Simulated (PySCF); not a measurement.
Structure problem from calculated spectra and properties.

Formula: C6H3NO2.

- 13C NMR: chemical shifts (computed TMS as zero) by class: 170.8 (1 C), 161.0 (1 C), 150.1 (1 C), 123.6 (1 C), 119.2 (1 C), 99.1 (1 C) ppm [GIAO PBE0/pcSseg-1]
- Rotational structure: rotational constants A, B, C: 5.694, 1.052, 0.888 GHz [GFN2-xTB]
- NMR, other nuclei: isotropic shieldings of nuclei other than C and H, by class: -58 (1 N), -110 (1 O), 15 (1 O) ppm [GIAO PBE0/pcSseg-1]
- Triplet: lowest triplet excitation (Tamm–Dancoff): 2.84 eV [TDA PBE0/def2-SVPD]
- UV, first state: lowest singlet excitation: 4.44 eV (279 nm, f = 0.077) [TDDFT PBE0/def2-SVPD]
- UV, strongest line: among the 6 lowest singlet transitions: S6 at 6.54 eV (190 nm, f = 0.393) [TDDFT PBE0/def2-SVPD]
- Dipole: 0.97 D [PBE0/def2-SVPD]

Gas-phase values; electronic properties from PySCF, density fitting. Levels stand in brackets. NMR shifts are as computed; neighbouring signals can stand in another order in a measured spectrum. Isolated species at its GFN2-xTB geometry, gas phase. Each NMR value is the plain mean over a class of atoms that symmetry, rotation or inversion makes alike.

Problem. Give a SMILES that accounts for the data.

Solution. Numbering: `[N:1]#[C:2][c:3]1[cH:4][cH:5][c:6](=[O:7])[o:8][cH:9]1`. Its formula, C6H3NO2, gives 6 degrees of unsaturation: 1 ring and 5 π bonds in the structure found (Kekulé form). 6 carbons fall into 6 classes; from least to most shielded: unsaturated ring CH carbon [C9] (170.8 ppm), ring carbonyl carbon [C6] (161.0 ppm), unsaturated ring CH carbon [C4] (150.1 ppm), unsaturated ring CH carbon [C5] (123.6 ppm), nitrile carbon [C2] (119.2 ppm), unsaturated ring carbon [C3] (99.1 ppm). The other shieldings belong to: -58 ppm, nitrile nitrogen [N1]; -110 ppm, carbonyl oxygen [O7]; 15 ppm, ring oxygen [O8]. S1 is mainly HOMO→LUMO (weight 0.97); the largest Löwdin shares of the orbital it empties are 0.17 on the carbonyl oxygen, 0.17 on the unsaturated ring carbon, 0.16 on an unsaturated ring CH carbon and 0.15 on an unsaturated ring CH carbon, of the orbital it fills 0.21 on an unsaturated ring CH carbon, 0.19 on an unsaturated ring CH carbon, 0.17 on an unsaturated ring CH carbon and 0.13 on the ring oxygen. The optimised geometry has point group Cs and is an asymmetric top. Structure: `N#CC1=COC(=O)C=C1`. Computed isomers that give other values at the same levels: `C=C1C(C#N)=C1OC=O` (13C chemical shifts (computed TMS as zero) by class: 159.9 (1 C), 150.5 (1 C), 118.8 (1 C), 112.2 (1 C), 98.1 (1 C), 72.1 (1 C) ppm); `N#CC#C/C=C\C(=O)O` (13C chemical shifts (computed TMS as zero) by class: 168.8 (1 C), 146.2 (1 C), 130.8 (1 C), 111.2 (1 C), 94.3 (1 C), 79.8 (1 C) ppm); `N#Cc1cccoc1=O` (13C chemical shifts (computed TMS as zero) by class: 165.4 (1 C), 160.9 (1 C), 158.9 (1 C), 119.7 (1 C), 110.4 (1 C), 108.1 (1 C) ppm). The assignments are read from this structure; whether some other isomer fits the data as well wasn't checked.

Wall times with 12 atoms in the input: PBE0/pcSseg-1 NMR shielding (4 runs), 18 to 20 s each; TDDFT PBE0/def2-SVPD, 32 s. They ran on one thread of Arm Neoverse V1 (where recorded). This isn't a like-for-like benchmark. Some hosts were shared, so the times are rough.
